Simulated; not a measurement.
Results of a calculation; reference values are marked as such.
Po II, configuration [Hg] 6p3.

Level of theory: scalar-relativistic Kohn-Sham, PBE, spin-polarised, spherical densities, point nucleus; open shells are filled with parallel spins first (spin-orbit coupling, left out, can overturn this in heavy ions) (a radial shooting solver on a logarithmic mesh with Libxc functionals).

Energy parts (Ry):
part                        energy
total                  -44384.8702
kinetic                 50552.3829
electron-nucleus      -111057.9317
Hartree                 16925.8994
exchange-correlation     -805.2209

Orbitals (lengths in bohr, moments of r in powers of bohr; <r^-3> diverges for s and p1/2):
orbital,occ.,eigenvalue (Ry),<r^2>,<r^-3>,<r^4>,<r>
1s up,1,-6857.353,0.0003351,-,3.128e-07,0.01553
1s down,1,-6857.349,0.0003351,-,3.128e-07,0.01553
2s up,1,-1238.114,0.005070,-,0.00004470,0.06536
2s down,1,-1238.112,0.005070,-,0.00004470,0.06536
2p up,3,-1055.853,0.004359,32590,0.00003777,0.05968
2p down,3,-1055.850,0.004359,32590,0.00003777,0.05968
3s up,1,-300.9597,0.03256,-,0.001597,0.1687
3s down,1,-300.9575,0.03256,-,0.001597,0.1687
3p up,3,-249.0905,0.03395,7631,0.001805,0.1711
3p down,3,-249.0881,0.03395,7630,0.001805,0.1711
3d up,5,-197.8991,0.02815,911.2,0.001386,0.1551
3d down,5,-197.8969,0.02815,911.2,0.001386,0.1551
4s up,1,-70.47158,0.1544,-,0.03428,0.3700
4s down,1,-70.46796,0.1544,-,0.03427,0.3700
4p up,3,-53.48652,0.1775,1902,0.04633,0.3954
4p down,3,-53.48265,0.1775,1902,0.04632,0.3954
4d up,5,-34.35031,0.1979,202.3,0.06128,0.4143
4d down,5,-34.34593,0.1979,202.3,0.06126,0.4143
4f up,7,-13.34471,0.2190,42.11,0.09148,0.4290
4f down,7,-13.33972,0.2190,42.12,0.09142,0.4290
5s up,1,-13.25691,0.7329,-,0.7672,0.8092
5s down,1,-13.24627,0.7328,-,0.7663,0.8092
5p up,3,-8.42630,0.9553,374.9,1.343,0.9211
5p down,3,-8.41565,0.9532,375.0,1.333,0.9203
5d up,5,-3.06985,1.598,27.35,4.223,1.177
5d down,5,-3.04141,1.565,27.75,4.001,1.167
6s up,1,-1.88676,4.605,-,31.58,2.025
6s down,1,-1.75118,4.516,-,30.70,2.003
6p up,3,-1.01221,7.672,38.15,91.27,2.604
6p down,0,-0.85623,7.874,38.42,98.33,2.631

The highest occupied level is 6p up at -13.772 eV. Spin moment in Bohr magnetons: 3. Summed over all electrons, <r^2> = 62.15 bohr^2, which gives a Langevin (diamagnetic) susceptibility term of -49.2 x 10^-6 cm^3/mol.

Run time: the calculation behind this needed 0.54 s (wall time) on one thread (processor not recorded).
